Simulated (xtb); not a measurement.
C4H12GaN2, SMILES C[N](C)[Ga+][N](C)C, charge +1. All values are semi-empirical tight-binding results from xtb (GFN2-xTB unless named), good for trends rather than for accurate numbers. The structure is a stationary point at GFN2-xTB. The spin state was assumed, not searched. The isomer is the one that the SMILES or the coordinates give; other isomers of the formula were not compared. One conformer was computed; it need not be the lowest.

Optimised geometry:

```xyz
19

Ga     0.3024     0.0397     0.0850
N     -0.6779     1.8373     0.2115
C     -0.8432     2.5185    -1.0424
C     -0.2014     2.6992     1.2585
H     -1.6597     3.2394    -0.9252
H      0.0405     3.0869    -1.3606
H     -1.1295     1.8032    -1.8185
H      0.6984     3.2679     0.9894
H     -0.9868     3.4315     1.4735
H     -0.0202     2.1165     2.1668
N     -0.0231    -1.9282    -0.3924
C     -0.5829    -2.7206     0.6668
C      1.0863    -2.5687    -1.0445
H     -1.0439    -3.6052     0.2136
H      0.1580    -3.0832     1.3913
H     -1.3654    -2.1549     1.1803
H      1.8654    -2.9174    -0.3539
H      0.7047    -3.4536    -1.5647
H      1.5195    -1.8946    -1.7897
```
Charge +1, spin multiplicity 1.

For metal compounds this method's bond lengths and energies can be far off.

Computed properties:
- point group as xtb finds it = C2
- orbital gap = 0.77 eV
- zero-point energy = 97.5 kcal/mol
- G − E(el) at 298.15 K (modified RRHO) = 74.5 kcal/mol

Computed atomic charges and the Wiberg bond orders between heavy atoms:
charges (e) Ga1 0.36, N2 -0.13, C3 -0.06, C4 -0.06, H5 0.11, H6 0.08, H7 0.08, H8 0.09, H9 0.11, H10 0.09, N11 -0.13, C12 -0.06, C13 -0.06, H14 0.11, H15 0.08, H16 0.08, H17 0.09, H18 0.11, H19 0.09. Bond orders Ga1–N2 0.83, N2–C3 1.05, N2–C4 1.05, Ga1–N11 0.83, N11–C12 1.05, N11–C13 1.05.
